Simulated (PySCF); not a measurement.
# C$_{7}$H$_{8}$F$_{2}$: full NMR table

- Formula: C7H8F2
- SMILES: C=CC/C=C\C(F)=C\F
- InChI: InChI=1S/C7H8F2/c1-2-3-4-5-7(9)6-8/h2,4-6H,1,3H2/b5-4-,7-6-
- Point group of the computed structure: C1
- Degrees of unsaturation: 3
- Carbon signals: 7
- Proton signals: 7

Molfile (atoms numbered from 1):
```
C7H8F2
     RDKit          3D

 17 16  0  0  0  0  0  0  0  0999 V2000
    2.7850    0.4724    0.3828 C   0  0  0  0  0  0  0  0  0  0  0  0
    2.1782   -0.4259   -0.3673 C   0  0  0  0  0  0  0  0  0  0  0  0
    0.9094   -1.1279    0.0297 C   0  0  0  0  0  0  0  0  0  0  0  0
   -0.1711   -0.7554   -0.9327 C   0  0  0  0  0  0  0  0  0  0  0  0
   -1.2952   -0.0704   -0.7083 C   0  0  0  0  0  0  0  0  0  0  0  0
   -1.8011    0.4761    0.5322 C   0  0  0  0  0  0  0  0  0  0  0  0
   -1.0854    0.3052    1.6613 F   0  0  0  0  0  0  0  0  0  0  0  0
   -2.9546    1.1473    0.6003 C   0  0  0  0  0  0  0  0  0  0  0  0
   -3.4325    1.6590    1.7418 F   0  0  0  0  0  0  0  0  0  0  0  0
    3.6903    0.9612    0.0652 H   0  0  0  0  0  0  0  0  0  0  0  0
    2.4027    0.7544    1.3499 H   0  0  0  0  0  0  0  0  0  0  0  0
    2.5716   -0.6907   -1.3402 H   0  0  0  0  0  0  0  0  0  0  0  0
    0.6546   -0.8775    1.0553 H   0  0  0  0  0  0  0  0  0  0  0  0
    1.0707   -2.2093   -0.0394 H   0  0  0  0  0  0  0  0  0  0  0  0
    0.0198   -1.0666   -1.9526 H   0  0  0  0  0  0  0  0  0  0  0  0
   -1.9564    0.1260   -1.5411 H   0  0  0  0  0  0  0  0  0  0  0  0
   -3.5930    1.3340   -0.2476 H   0  0  0  0  0  0  0  0  0  0  0  0
  1  2  2  0
  2  3  1  0
  3  4  1  0
  4  5  2  0
  5  6  1  0
  6  7  1  0
  6  8  2  0
  8  9  1  0
  1 10  1  0
  1 11  1  0
  2 12  1  0
  3 13  1  0
  3 14  1  0
  4 15  1  0
  5 16  1  0
  8 17  1  0
M  END
```

PySCF 2.14 calculation with GFN2-xTB structure and GIAO PBE0/pcSseg-1 shieldings; in vacuum, equivalent nuclei averaged, a single conformation, non-relativistic Hamiltonian.

References, each an isolated molecule treated in the same way: TMS for ¹H (σ = 31.72 ppm) and ¹³C (σ = 186.93 ppm); CFCl3 for ¹⁹F (σ = 170.95 ppm).

```tsv
carbon	δC, type	δH (multiplicity)	HMBC from (2–3 bonds)	span of the C tensor (ppm)
C1	122.7, CH2	H10 5.32 (m); H11 5.53 (m)	H12, H13/H14	205
C2	143.8, CH	6.09 (m)	H15, H11, H10, H13/H14	234
C3	40.6, CH2	3.46 (m)	H12, H15, H11, H16, H10	34
C4	140.1, CH	5.87 (m)	H12, H16, H13/H14	217
C5	120.1, CH	5.41 (m)	H17, H15, H13/H14	187
C6	159.7, C	–	H17, H15, H16	120
C8	148.6, CH	6.70 (m)	H16	115
```

Other nuclei:
```tsv
atoms	nucleus	environment	δ (ppm)	σ (ppm)
F7	¹⁹F	vinylic fluorine	-153.7	324.6
F9	¹⁹F	vinylic fluorine	-158.1	329.1
```

1. Carbon types of the structure: 1 × C, 4 × CH, 2 × CH2, which accounts for all hydrogens.
2. δC 159.7: fully substituted alkene carbon; an sp2 carbon of a C=C bond.
3. δC 148.6, 143.8, 140.1, 120.1: alkene CH; as expected for a trigonal carbon in a double bond.
4. δC 122.7: terminal =CH2 carbon; an sp2 carbon of a C=C bond.
5. δC 40.6: allylic sp3 CH2; saturated and bonded to C and H only.
6. δH 5.53, 5.32: hydrogen on a terminal =CH2 carbon; olefinic region.

Splittings by ¹⁹F in the carbon and heteronuclear signals aren't shown, as no couplings were computed. Shifts are as computed. Against solution values, carbons near 30 ppm lie about +3 ppm off and those near 130 ppm about +5 ppm. Of 1309 compounds with measured shifts, 239 miss one by over three times the rms of a fit or turn the order of signals round; such compounds aren't used in these exercises. Unscaled 19F shifts against computed CFCl3 carry errors that often reach 10 to 50 ppm. Multiplicities follow the n + 1 count of equivalent neighbours, as no J values were calculated; m marks all less simple cases, F and P coupling included.

Cost: the PBE0/pcSseg-1 NMR shielding run behind this (17 atoms in its input) took 56 s of wall time on one thread of Arm Neoverse N1, with a peak memory of 0.84 GiB. The host was shared with other jobs, which can slow a run.
